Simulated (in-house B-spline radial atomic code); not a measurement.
## Binding energies in Db VI (Db5+)

NIST's tabulated ground configuration is [Rn] 5f14; each binding energy is the energy of the ion with one electron taken from that subshell, relaxed, less that of the parent. All numbers are computed (Dirac-Hartree-Fock, average of configuration; Fermi nucleus of rms radius 5.95995 fm) with a B-spline radial code for spherical atoms, not measured. Energies include first-order Breit, QED and recoil terms.

| subshell | X-ray name | binding energy (eV) | -ε (eV) | relaxation (eV) |
| --- | --- | --- | --- | --- |
| 2s | L1 | 31947.9 | 32197.8 | 71.2 |
| 2p1/2 | L2 | 30929.5 | 31191.5 | 78.3 |
| 2p3/2 | L3 | 23453.7 | 23613.8 | 68.8 |
| 3s | M1 | 8518.7 | 8599.3 | 41.3 |
| 3p1/2 | M2 | 8050 | 8133.0 | 43.4 |
| 3p3/2 | M3 | 6256.4 | 6313.6 | 38.1 |
| 3d3/2 | M4 | 5543.1 | 5599.6 | 42.4 |
| 3d5/2 | M5 | 5216.2 | 5266.8 | 40.8 |
| 4s | N1 | 2418.1 | 2448.9 | 20.5 |
| 4p3/2 | N3 | 1695.7 | 1718.0 | 18.1 |
| 4d3/2 | N4 | 1352.3 | 1373.6 | 18.7 |
| 4d5/2 | N5 | 1266.1 | 1285.5 | 17.9 |
| 4f5/2 | N6 | 813.2 | 832.6 | 19.3 |
| 4f7/2 | N7 | 789.2 | 807.7 | 18.9 |
| 5s | O1 | 635.6 | 646.9 | 8.6 |
| 5p1/2 | O2 | 540.2 | 550.9 | 8.3 |
| 5p3/2 | O3 | 407.2 | 414.7 | 6.6 |
| 5d3/2 | O4 | 266.8 | 272.9 | 5.8 |
| 5d5/2 | O5 | 247.1 | 252.5 | 5.3 |
| 6s | P1 | 148.7 | 150.8 | 1.5 |
| 6p1/2 | P2 | 115.3 | 117.0 | 1.3 |
| 6p3/2 | P3 | 89.94 | 90.80 | 0.73 |
| 5f5/2 | - | 85.75 | 89.13 | 3.54 |
| 5f7/2 | - | 82.49 | 85.58 | 3.32 |

Relaxation = -ε minus the binding energy without Breit, QED and recoil terms.

Emission lines follow as differences of binding energies, with λ = 12398.42 eV·Å / E:

```json
{"line": "L3-M5", "holes": "2p3/2 → 3d5/2", "energy (eV)": "18237.5", "wavelength (Å)": "0.67983"}
{"line": "L2-M4", "holes": "2p1/2 → 3d3/2", "energy (eV)": "25386.4", "wavelength (Å)": "0.48839"}
{"line": "L1-M3", "holes": "2s → 3p3/2", "energy (eV)": "25691.5", "wavelength (Å)": "0.48259"}
{"line": "L3-M1", "holes": "2p3/2 → 3s", "energy (eV)": "14935.0", "wavelength (Å)": "0.83016"}
{"line": "L2-N4", "holes": "2p1/2 → 4d3/2", "energy (eV)": "29577.2", "wavelength (Å)": "0.41919"}
{"line": "M5-N7", "holes": "3d5/2 → 4f7/2", "energy (eV)": "4427.0", "wavelength (Å)": "2.8006"}
{"line": "M4-N6", "holes": "3d3/2 → 4f5/2", "energy (eV)": "4729.9", "wavelength (Å)": "2.6213"}
```

What does it cost to remove both a 3s and a 5d5/2 electron?

8794 eV, which is 28.18 eV more than the two single binding energies together.

What does it cost to remove both a 4p3/2 and a 4d5/2 electron?

3003.2 eV, which is 41.4 eV more than the two single binding energies together.

What does it cost to remove two 4d3/2 electrons?

2750.9 eV, which is 46.29 eV more than the two single binding energies together.

Run times: 40 timed runs behind this needed 1.5 to 2.1 s of wall time each (median 1.6 s), on one thread (processor not recorded).
